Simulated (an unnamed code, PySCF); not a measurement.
H-Si bond dissociation enthalpy, 298 K: 6 cases among silicon compounds with O, N or halogens, in kcal/mol. Each molecule is optimised on its own at B3LYP-D3(BJ)/def2-TZVP (unnamed code), one conformer each, not searched for the lowest. Frequencies are from the unnamed code or PySCF. Correlated levels leave the core frozen unless marked. UHF or UKS for open shells. No spin-orbit coupling. Non-relativistic. Rows marked 298 K are enthalpies with B3LYP-D3(BJ) harmonic zero-point and thermal terms. The column to compare with is coupled cluster with the unnamed code, a level with limits of its own, on species with small T1 and stable references: CCSD(T)/CBS(cc-pV(T+d)Z,cc-pV(Q+d)Z). CBS marks a two-point X^-3 extrapolation of the correlation energy; Hartree-Fock from the larger set.

The cases are all of a share (6 cases) of this class's members that had been run, up to Cl and in the lowest spin state found, with this coupled-cluster level, T1 under 0.025 (0.045 for open shells), stable and nearly pure references and no caution of the program. Left out: atoms, ions and triplets as subjects, saddle points, species that the lists mark as multireference, runs with a caution of the program, species without sound frequencies.

```json
[
 {"species (SMILES)": "O[Si]([SiH3])([SiH3])[SiH3], to O[Si]([SiH2])([SiH3])[SiH3] + H atom", "coupled cluster": "88.0"},
 {"species (SMILES)": "N[SiH2][SiH2]N, to N[SiH][SiH2]N + H atom", "coupled cluster": "87.4"},
 {"species (SMILES)": "C[SiH2]O[SiH2]C, to C[SiH]O[SiH2]C + H atom", "coupled cluster": "94.6"},
 {"species (SMILES)": "C[SiH](Cl)N[SiH3], to C[Si@H](Cl)N[SiH2] + H atom", "coupled cluster": "91.9"},
 {"species (SMILES)": "C[SiH](Cl)N[SiH3], to C[Si](Cl)N[SiH3] + H atom", "coupled cluster": "94.4"},
 {"species (SMILES)": "F[SiH2]F [difluorosilane], to F[SiH]F + H atom", "coupled cluster": "97.4"}
]
```

Q: How does PBE/def2-TZVPD (unnamed code) fare on this set: sign, size and spread of its differences?

A: PBE lies above in 0 of 6 cases and within 1 kcal/mol in 0; its mean signed difference is -7.88, the median -8.10, the mean absolute difference 7.88, and the range -8.9 to -6.0 kcal/mol.
```tsv
species (SMILES)	difference of PBE/def2-TZVPD (unnamed code)
O[Si]([SiH3])([SiH3])[SiH3], to O[Si]([SiH2])([SiH3])[SiH3] + H atom	-6.0
N[SiH2][SiH2]N, to N[SiH][SiH2]N + H atom	-8.4
C[SiH2]O[SiH2]C, to C[SiH]O[SiH2]C + H atom	-7.8
C[SiH](Cl)N[SiH3], to C[Si@H](Cl)N[SiH2] + H atom	-7.6
C[SiH](Cl)N[SiH3], to C[Si](Cl)N[SiH3] + H atom	-8.6
F[SiH2]F [difluorosilane], to F[SiH]F + H atom	-8.9
```
